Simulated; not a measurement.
A set of 12 reactions (substitution), with CCSD(T)/CBS values in kJ/mol:

```
                                                                                         reaction     ΔE
                                                             `CCCCCCBr` + HBr → `BrCBr` + `CCCCC`   43.2
                                                              `OC(F)OCF` + NH₃ → `NC(F)OCF` + H₂O   -8.6
                                          `FC(F)/C=C/I` + `OC(F)(F)F` → `FC(F)OC(F)(F)F` + `C=CI`   26.0
                                               `C#CCNC` + `[NH2][SnH3]` → `C#C[NH][SnH3]` + `CNC`   27.7
                             `C[SiH](C)[TeH]` + `N[Si](F)(F)F` → `CN[Si](F)(F)F` + `C[SiH2][TeH]`   87.0
                   `CO[SiH](C)N` + `C[NH][GeH]([OH])[Cl]` → `C[NH][GeH]([Cl])[O]C` + `C[SiH](N)O`   -1.1
`C[O][Mo](=[NH])(=[NH])[NH2]` + `[F][GaH][SeH]` → `C[Se][GaH][F]` + `[NH]=[Mo](=[NH])([NH2])[OH]`  -44.9
                                                              `C=CCCCCC` + H–F → `C=CF` + `CCCCC`   46.9
   `C[Si]N([SiH3])[SiH3]` + `O[SiH](F)[O][GeH3]` → `CO[SiH](F)[O][GeH3]` + `[SiH]N([SiH3])[SiH3]`   97.2
                                           `CCC1CCCC1` + `[SH][GeH3]` → `C[S][GeH3]` + `CC1CCCC1`   12.2
                                                             `CCCCCCBr` + HBr → `BrCCCCBr` + `CC`    7.2
                                                                `COCSS` + CH₃NH₂ → `CNCOC` + `SS`   11.1
```

Calculated with an electronic-structure code (gas phase, PBE0-D4/def2-TZVP geometries, no zero-point term in ΔE). CCSD(T)/CBS adds triple-zeta CCSD(T) − MP2 to the extrapolated MP2 energy (def2 sets, frozen cores). This one scheme is used for every species. Functionals use def2-TZVPP. B3LYP here is the variant with VWN-RPA as its local correlation; programs differ in this. def2 core potentials past Kr. For Br, Ga, Ge, I, Mo, Se, Sn, Te outer-core shells are correlated without core-valence functions, which leaves a few kJ/mol of doubt a bond. Scalar relativity is left out up to krypton. Each species was taken in one conformer, which may not be the lowest.

Give the mean, mean absolute and largest difference (level minus CCSD(T)/CBS, kJ/mol) for: PBE0-D4, B3LYP-D4, ωB97M-V, PBE, r2SCAN, B3LYP, HF/def2-TZVPP, MP2/def2-TZVPP, CCSD/def2-TZVPP, CCSD(T)/def2-TZVPP, MP2/def2-QZVPP, SCS-MP2/def2-QZVPP, MP2/CBS(def2), CCSD/CBS(def2). (An estimate is asked.)

The program gave:
```csv
level,mean,mean absolute,largest
PBE0-D4,-2.3,3.7,-12.2
B3LYP-D4,-4.4,6.2,-18.1
ωB97M-V,-2.1,3.5,-15.1
PBE,-5.1,7.1,-26.3
r2SCAN,-3.3,5.3,-23.2
B3LYP,-6.4,8.7,-30.2
HF/def2-TZVPP,-6.3,10.9,-28.1
MP2/def2-TZVPP,1.1,1.8,6.8
CCSD/def2-TZVPP,-1.2,3.9,-7.4
CCSD(T)/def2-TZVPP,-0.6,2.8,-4.9
MP2/def2-QZVPP,1.5,3.0,9.2
SCS-MP2/def2-QZVPP,-0.8,1.4,-4.1
MP2/CBS(def2),1.7,4.3,11.0
CCSD/CBS(def2),-0.5,1.2,-2.8
```

The largest T1 diagnostic in the set is 0.022, for `[NH]=[Mo](=[NH])([NH2])[OH]` (customary mark 0.02).

CCSD(T)/CBS is a level of theory with its own doubt, and the functionals carry their triple-zeta basis error, so these figures describe this set and don't rank the functionals.

Wall-clock times of runs on species here (2 to 21 atoms): PBE0-D4/def2-TZVPP single point (45 runs), 0.15 to 8.5 s each on 2 to 4 threads, plus one NVIDIA H100 GPU for 9 of the runs; B97M-V/def2-TZVPP single point (41 runs), 0.45 to 16 s each on 2 to 4 threads, plus one NVIDIA H100 GPU for 7 of the runs; wB97M-V/def2-TZVPP single point (45 runs), 0.55 to 23 s each on 2 to 4 threads, plus one NVIDIA H100 GPU for 9 of the runs; MP2/def2-QZVPP single point (36 runs), 4.1 to 38 s each on 2 to 4 threads, plus one NVIDIA H100 GPU for 10 of the runs; PBE0-D4/def2-TZVP relaxation (45 runs), 0.76 s to 2.5 min each on 2 to 4 threads, plus one NVIDIA H100 GPU for 11 of the runs; PBE0-D4/def2-TZVP vibrational analysis (36 runs), 0.8 s to 3.5 min each on 2 to 4 threads, plus one NVIDIA H100 GPU for 3 of the runs. They ran on various AMD EPYC, Arm Neoverse and Intel Xeon processors (where recorded). Some hosts and some GPUs were shared, and the program was a development build.
